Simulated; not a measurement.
Isomers

Structures of C₂H₄NSi (charge -1), closed shell, relaxed at PBE0-D4/def2-TZVPD (vibrations not checked; lower isomers may exist, and structures with a doubtful reference or unclear bonds are left out). Program: an electronic-structure code. Basis: def2-TZVPPD. Cores are frozen in the correlated methods. B3LYP uses VWN-RPA correlation.

Q: Rank them by CCSD(T) energy, lowest first, and give each one's height above the lowest. Links in brackets join atoms within 1.22 times the sum of their covalent radii (1.1 for two metals). (To be estimated.)
A.
C₂H₄NSi ([CH][C][SiH][NH2]), total charge -1
```
8
angstrom
C -0.0412 1.8106 -1.2634
C 0.3161 0.9816 -0.4424
Si 1.0270 -0.3669 0.7020
N -0.2529 -1.6473 0.6202
H -0.3414 2.5357 -1.9835
H 0.5550 0.3354 1.9818
H -0.0596 -2.3291 -0.1006
H -1.2030 -1.3199 0.4860
```
B.
C₂H₄NSi ([CH2]1[CH]2[SiH][N]12), total charge -1
```
8
angstrom
N 0.8294 0.6052 0.4058
C 0.0607 0.9862 -0.7650
C -0.6588 0.3242 0.3355
Si 0.4203 -1.1981 0.5900
H -0.0509 2.0690 -0.9067
H -1.3017 0.8981 1.0037
H 0.4729 -1.6221 -0.9112
H 0.2087 0.4252 -1.6931
```
C.
C₂H₄NSi ([SiH2][CH]1[CH][N]1), total charge -1
```
8
angstrom
N 0.9906 1.2348 0.0147
C -0.0850 1.2894 -0.6117
C -0.2646 0.3120 0.4362
Si -0.4636 -1.5784 0.1378
H -0.4694 1.7957 -1.4978
H -0.7471 0.7089 1.3368
H 0.5264 -1.6829 -1.0315
H 0.5126 -2.0794 1.2156
```
D.
C₂H₄NSi ([N][C][CH2][SiH2]), total charge -1
```
8
angstrom
N 0.5675 -1.5707 -1.7627
C 0.2763 -0.3614 0.5118
C 0.4400 -1.0348 -0.7449
Si -0.6794 1.3996 0.4769
H -1.8477 0.9126 -0.3932
H 0.1166 1.9725 -0.7050
H 1.2627 -0.1861 0.9515
H -0.2734 -1.0150 1.1955
```

A: The calculation gives: D (0.000 eV), A (0.837 eV), B (1.734 eV), C (2.556 eV). Heights count from the lowest.

Q: Do PBE-D4, r2SCAN-D4, PBE0-D4, B3LYP-D4, wB97M-V, HF, MP2 give the same order? (A judgement: the text doesn't fix the answer.)

A: By the calculation: All do.

No T1 diagnostic of these runs exceeds 0.016. The restricted Hartree–Fock reference is unstable towards an unrestricted one at one or more of these structures.

For scale, one of the runs: CCSD(T)/def2-TZVPPD, 227 basis functions, launched by `dft run in.yaml --threads 2 --pin off --events-out ev --progress --plain --max-ram 4352MiB`. Time: 96 s of wall clock on 2 CPU threads of an Arm Neoverse V2; the host was shared. Peak host memory: 3.8 GiB.
